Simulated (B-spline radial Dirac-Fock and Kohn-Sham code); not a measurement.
# Ionisation of each subshell: Bk³⁶⁺

System: berkelium as Bk³⁶⁺ in the configuration 1s2 2s2 2p6 3s2 3p6 3d10 4s2 4p6 4d10 4f14 5s1; nuclear rms radius 5.8153 fm (A = 247).

The run's input, task.json:

```json
{"items": [{
  "Z": 97,
  "q": 36,
  "cfg": [[1, 0, 2], [2, 0, 2], [2, 1, 6], [3, 0, 2], [3, 1, 6], [3, 2, 10], [4, 0, 2], [4, 1, 6], [4, 2, 10], [4, 3, 14], [5, 0, 1]],
  "A": 247,
  "rrms": 5.8153,
  "do": ["binding"]
}]}
```

Launch: `python xray_run.py task.json out`

These are calculated numbers from a radial B-spline solver; the model is Dirac-Fock (average of configuration) total-energy differences with a finite nucleus, the Breit interaction including its frequency dependence, and self-energy and vacuum-polarisation corrections. No correlation. Energies are counted from the vacuum level. Subshells whose hole state is unreliable or did not converge are left out.

All terms are in eV, carry their sign (relaxation lowers the binding energy) and add up to the binding energy; ⟨r⟩ is the mean radius of the orbital in the initial state.

```
subshell  −ε (Koopmans)  relaxation    Breit      QED  binding energy  ⟨r⟩ (bohr)
      1s       133757.5      -90.83  -577.63  -310.08        132779.0       0.013
      2s        26647.5      -47.75   -74.14   -53.25         26472.3       0.052
   2p1/2        25763.1      -53.40  -122.67    -5.67         25581.4       0.042
   2p3/2        20756.6      -46.45   -62.77    -7.34         20640.0       0.053
      3s         7774.3      -21.53   -15.58   -12.59          7724.6       0.135
   3p1/2         7371.6      -22.65   -25.83    -1.77          7321.4       0.127
   3p3/2         6186.5      -19.08   -12.58    -2.07          6152.7       0.146
   3d3/2         5563.7      -22.62   -11.58     0.76          5530.2       0.126
   3d5/2         5331.9      -21.46    -7.88     0.20          5302.8       0.131
   4p1/2         2701.8       -4.96    -6.86    -0.45          2689.6       0.288
   4p3/2         2373.2       -3.66    -3.14    -0.56          2365.8       0.322
   4d3/2         2079.7       -4.06    -2.59     0.20          2073.2       0.315
   4d5/2         2019.1       -3.67    -1.65     0.06          2013.8       0.325
   4f5/2         1635.5       -4.56    -0.80     0.19          1630.3       0.305
   4f7/2         1618.8       -4.33    -0.36     0.13          1614.3       0.310
      5s         1396.4       -0.47    -1.47    -1.17          1393.3       0.552
```

For the deepest level, K (1s), the Breit terms make up -0.435 % of the binding energy, QED -0.234 % and orbital relaxation -0.068 %.

Going to the tabulated ground configuration of the next ion removes an electron from O1 (5s), computed at 1393.3 eV. NIST lists 1410 ± 70 eV as the ionisation energy of this species (theoretical), +16.67 eV from the computed value, within the stated uncertainty.
